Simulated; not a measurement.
`C=CC[NH][GeH3]` + `N[SiH2]N` → `N[SiH](N)[GeH3]` + `C=CCN`  (formal exchange of groups at a Ge–N bond)

Program: an electronic-structure code. Geometries: PBE0-D4/def2-TZVP. ΔE: electronic, gas phase. CCSD(T)/CBS is the MP2 limit (def2-TZVPP, def2-QZVPP) plus CCSD(T) − MP2 in def2-TZVPP, frozen cores. This one scheme is used for every species. DFT in def2-TZVPP. For Ge outer-core shells are correlated without core-valence functions, which leaves a few kJ/mol of doubt a bond. Scalar relativity is left out up to krypton. One conformer a species, not always the lowest.

```
          level  ΔE (eV)
         PBE-D4    -0.19
  HF/def2-TZVPP     0.12
CCSD/def2-TZVPP     0.01
  HF/def2-QZVPP     0.13
```

(1) What does CCSD(T)/CBS give? (Estimate.)

Largest T1 diagnostic among the species: 0.011.

## Answers

(1) Computed: -0.03 eV. The listed levels differ from it by -0.16, 0.15, 0.04, 0.16 eV.

From PBE to PBE0 (25 % exact exchange), in def2-TZVPP and without D4, ΔE moves by +0.04 eV. In def2-TZVPP, CCSD(T) changes the Hartree–Fock value by −0.12 eV (the triples alone add −0.01 eV) and MP2 changes it by −0.06 eV.

CCSD(T)/CBS has its own doubt, a few kJ/mol and more with outer-core shells, so smaller differences from it don't rank the levels.

Wall-clock times of runs on species here: CCSD(T)/def2-TZVPP single point (4 runs), 3.8 s to 5.5 min each. They ran on 2 to 4 threads of various AMD EPYC, Arm Neoverse and Intel Xeon processors (where recorded), plus one NVIDIA H100 GPU for one of the runs. Some shared hosts and GPUs; development build.
